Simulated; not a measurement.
Values are calculated unless marked as measured or tabulated.
All-electron atom: Rg in [Rn] 5f14 6d10 7s1 (a chosen configuration; the ground configuration is not known).

Code: a radial shooting solver on a logarithmic mesh with Libxc functionals. Model: Dirac Kohn-Sham, PBE, spin-unpolarised, spherical densities, finite nucleus; Fermi nuclear charge, rms radius 6.05 fm (estimated from 0.836 A^(1/3) + 0.57 fm).

Energy parts (Ry):
part                        energy
total                  -92394.7835
kinetic                130514.5949
electron-nucleus      -254626.7086
Hartree                 33098.0642
exchange-correlation    -1380.7339

Orbitals (lengths in bohr, moments of r in powers of bohr; <r^-3> diverges for s and p1/2; r(90%) holds 90 % of the orbital's charge):
| orbital | occ. | eigenvalue (Ry) | <r^-3> | r(90%) | <1/r> | <r> |
|---|---|---|---|---|---|---|
| 1s1/2 | 2 | -13723.08 | - | 0.0190 | 181.6 | 0.009997 |
| 2s1/2 | 2 | -2774.926 | - | 0.0662 | 48.51 | 0.04099 |
| 2p1/2 | 2 | -2704.323 | - | 0.0559 | 49.16 | 0.03187 |
| 2p3/2 | 4 | -1947.368 | 71560 | 0.0735 | 28.44 | 0.04508 |
| 3s1/2 | 2 | -740.8333 | - | 0.162 | 17.03 | 0.1085 |
| 3p1/2 | 2 | -705.8757 | - | 0.154 | 17.09 | 0.1003 |
| 3p3/2 | 4 | -523.3300 | 19360 | 0.186 | 11.58 | 0.1239 |
| 3d3/2 | 4 | -467.9970 | 3507 | 0.165 | 11.48 | 0.1056 |
| 3d5/2 | 6 | -436.4317 | 2352 | 0.173 | 10.64 | 0.1120 |
| 4s1/2 | 2 | -209.8741 | - | 0.334 | 7.246 | 0.2330 |
| 4p1/2 | 2 | -192.7281 | - | 0.332 | 7.176 | 0.2284 |
| 4p3/2 | 4 | -140.9480 | 5652 | 0.391 | 5.303 | 0.2715 |
| 4d3/2 | 4 | -114.1294 | 999.4 | 0.388 | 5.135 | 0.2630 |
| 4d5/2 | 6 | -105.6807 | 646.1 | 0.404 | 4.837 | 0.2745 |
| 4f5/2 | 6 | -70.46337 | 175.2 | 0.387 | 4.622 | 0.2539 |
| 4f7/2 | 8 | -67.98854 | 158.9 | 0.394 | 4.511 | 0.2593 |
| 5s1/2 | 2 | -53.42941 | - | 0.651 | 3.340 | 0.4622 |
| 5p1/2 | 2 | -45.79818 | - | 0.667 | 3.240 | 0.4700 |
| 5p3/2 | 4 | -31.11706 | 1594 | 0.786 | 2.514 | 0.5552 |
| 5d3/2 | 4 | -19.96609 | 253.5 | 0.849 | 2.309 | 0.5888 |
| 5d5/2 | 6 | -17.87558 | 160.3 | 0.886 | 2.186 | 0.6146 |
| 5f5/2 | 6 | -4.81530 | 31.43 | 1.09 | 1.801 | 0.7233 |
| 5f7/2 | 8 | -4.38732 | 27.94 | 1.12 | 1.753 | 0.7411 |
| 6s1/2 | 2 | -9.16779 | - | 1.34 | 1.470 | 0.9544 |
| 6p1/2 | 2 | -6.47331 | - | 1.46 | 1.356 | 1.023 |
| 6p3/2 | 4 | -3.53940 | 293.5 | 1.82 | 1.037 | 1.266 |
| 6d3/2 | 4 | -0.60043 | 25.98 | 2.70 | 0.7435 | 1.761 |
| 6d5/2 | 6 | -0.40025 | 14.49 | 3.03 | 0.6744 | 1.944 |
| 7s1/2 | 1 | -0.61672 | - | 3.81 | 0.4980 | 2.577 |
| 7p1/2 | 0 | -0.17335 | - | 5.57 | 0.3613 | 3.562 |

The highest occupied level is 6d5/2 at -5.446 eV. Summed over all electrons, <r^2> = 78.87 bohr^2, which gives a Langevin (diamagnetic) susceptibility term of -62.5 x 10^-6 cm^3/mol.

The run behind this needed 0.18 s of wall time on one thread (processor not recorded).
